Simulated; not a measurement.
Species: Es XCVII. Configuration: [He] 2s1. Calculated with a radial shooting solver on a logarithmic mesh with Libxc functionals: Dirac Kohn-Sham, LB94 model potential, spin-unpolarised, spherical densities, finite nucleus; Fermi nuclear charge, rms radius 5.85 fm (estimated from 0.836 A^(1/3) + 0.57 fm).

Unscreened Slater integrals over Kohn-Sham orbitals (cm^-1). Large and small components are both included.

\begin{tabular}{lr}
integral & value \\ \hline
F0(2s1/2,2s1/2) & 4142000 \\
F0(2s1/2,1s1/2) & 6159000 \\
G0(2s1/2,1s1/2) & 886230 \\
F0(1s1/2,1s1/2) & 1.7471e+07 \\
\end{tabular}

Run time: the run behind this needed 0.03 s of wall time on one thread (processor not recorded).
